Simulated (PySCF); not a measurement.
The PySCF input:
```python
from pyscf import gto, scf, dft

mol = gto.M(
    atom='''
F     0.97227429   -1.31989934   -0.49748921
Se   -0.00000000    0.00000000    0.00000000
F     1.22973411    1.08914258   -0.48628133
F    -1.22973411   -1.08914258    0.48628133
F    -0.69092966    0.08112488   -1.56556125
F     0.69092966   -0.08112488    1.56556125
F    -0.97227429    1.31989934    0.49748921
''',
    basis='sto-3g',
    verbose=4,
)

mf = dft.RKS(mol)
mf.xc = 'blyp'
mf.grids.atom_grid = (99, 590)
mf.grids.prune = None
mf.kernel()
```

Question: What does this run give for the HOMO energy, total energy, HOMO-LUMO gap, nuclear repulsion energy, Mulliken (on the basis functions themselves) charges in atom order, number of basis functions?

Answer: 
The HOMO energy is -3.21 eV and the total energy is -2964.5722 Eh. The HOMO-LUMO gap comes out as 6.09 eV, the nuclear repulsion energy is 816.9493 Eh and the Mulliken (on the basis functions themselves) charges in atom order comes out as F1 -0.22, Se2 1.33, F3 -0.22, F4 -0.22, F5 -0.22, F6 -0.22, F7 -0.22. The number of basis functions comes out as 48.
